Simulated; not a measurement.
All-electron atom: Rn3.5+ in [Hg] 6p(up 1.5, down 1) (fractional occupations, a model configuration). All-electron calculation, scalar-relativistic Kohn-Sham, PBE, spin-polarised, spherical densities, point nucleus. Program: a radial shooting solver on a logarithmic mesh with Libxc functionals. Some entries of the table are withheld. Estimate them.

| orbital | occ. | eigenvalue (hartree) | <r> (bohr) | <1/r> (bohr^-1) |
|---|---|---|---|---|
| 1s up | 1 | -3626.824 | 0.01503 | 109.5 |
| 1s down | 1 | -3626.824 | 0.01503 | 109.5 |
| 2s up | 1 | -661.5560 | 0.06322 | 25.75 |
| 2s down | 1 | -661.5558 | 0.06322 | 25.75 |
| 2p up | 3 | -560.9133 | 0.05800 | 22.18 |
| 2p down | 3 | -560.9129 | 0.05800 | 22.18 |
| 3s up | 1 | -163.2930 | 0.1631 | 9.526 |
| 3s down | 1 | -163.2927 | 0.1631 | 9.526 |
| 3p up | 3 | -134.8483 | 0.1660 | 8.506 |
| 3p down | 3 | -134.8479 | 0.1660 | 8.506 |
| 3d up | 5 | -107.6668 | 0.1506 | 7.949 |
| 3d down | 5 | -107.6665 | 0.1506 | 7.949 |
| 4s up | 1 | -39.98399 | 0.3565 | 4.126 |
| 4s down | 1 | -39.98345 | 0.3565 | 4.126 |
| 4p up | 3 | -30.67489 | 0.3816 | 3.680 |
| 4p down | 3 | -30.67433 | 0.3816 | 3.680 |
| 4d up | 5 | -20.46907 | 0.3987 | 3.318 |
| 4d down | 5 | -20.46843 | 0.3987 | 3.318 |
| 4f up | 7 | -9.34605 | 0.4070 | 2.951 |
| 4f down | 7 | -9.34535 | 0.4070 | 2.952 |
| 5s up | 1 | -8.78555 | 0.7683 | 1.792 |
| 5s down | 1 | -8.78403 | 0.7683 | 1.792 |
| 5p up | 3 | -6.06826 | 0.8697 | 1.545 |
| 5p down | 3 | -6.06671 | 0.8696 | 1.545 |
| 5d up | 5 | (1) | 1.068 | 1.228 |
| 5d down | 5 | (2) | 1.067 | 1.230 |
| 6s up | 1 | -2.07879 | 1.759 | (3) |
| 6s down | 1 | -2.06394 | 1.757 | (4) |
| 6p up | 1.5 | (5) | 2.122 | 0.6008 |
| 6p down | 1 | (6) | 2.124 | 0.6007 |

Answer. 
(1) 5d up eigenvalue (hartree): -3.06305
(2) 5d down eigenvalue (hartree): -3.05978
(3) 6s up <1/r> (bohr^-1): 0.7368
(4) 6s down <1/r> (bohr^-1): 0.7386
(5) 6p up eigenvalue (hartree): -1.46308
(6) 6p down eigenvalue (hartree): -1.44619

Time and hardware: the calculation behind this took 0.44 s of wall time on one thread (processor not recorded).
